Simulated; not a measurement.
PBE against PBE0 for Cl2H4O2Si2 (SMILES O[Si@H](Cl)[Si@H](O)Cl), multiplicity 1. Each level is taken at its own relaxed geometries (where no basis is named, def2-TZVP; DFT functionals carry a dispersion term only where D3 is named).

The structure compared is the lowest at PBE0 among those that both levels reach and that pass the checks made (modes over 15 cm⁻¹, clear bonding, no singlet with degenerate open orbitals and, where defined, T1 under 0.022 for singlets or 0.03 for open shells and <S²> within 0.1 of the pure value). Its geometry at PBE0:

```xyz
10

O     -2.2035     0.3283    -0.5969
Si    -1.0990    -0.1465     0.5102
Cl    -0.7063     1.3509     1.8936
Si     1.0076    -0.5063    -0.4670
O      2.2197    -0.2129     0.5893
Cl     1.0146     0.8495    -2.0392
H     -1.8955     0.9170    -1.2911
H     -1.7142    -1.2652     1.2546
H      1.2796    -1.8371    -1.0493
H      2.0972     0.5223     1.1958
```
Charge 0, spin multiplicity 1.

At PBE0 another end (O[Si@H](Cl)O[SiH2]Cl; C1) lies 30.8 kcal/mol lower; it is left out because the other level gives no like end that passes the checks.

```csv
quantity,PBE,PBE0,PBE − PBE0
mean Cl–Si bond (Å),2.095,2.076,+0.019
mean O–H bond (Å),0.973,0.961,+0.012
mean O–Si bond (Å),1.653,1.634,+0.019
mean Si–H bond (Å),1.488,1.478,+0.010
mean Si–Si bond (Å),2.361,2.350,+0.011
highest mode (cm⁻¹),3712,3884,-172
harmonic zero-point energy (kcal/mol),30.87,32.01,-1.14
```

The ab initio and DFT runs are restricted. Only some starts were tried; other isomers or loose complexes may lie lower. Modes are matched by rank, not by symmetry. 

PBE0 is itself an approximate functional, so these are differences between two approximations. Differences are taken before rounding.
Bonds are judged by distance (1.2 times the sum of covalent radii, 1.32 for bridging hydrogen, 1.5 where pieces are held stiffly; atoms across a flat four-ring of two O, N, S or halogen bridges, and doubly bridged s-block atoms, are not joined).
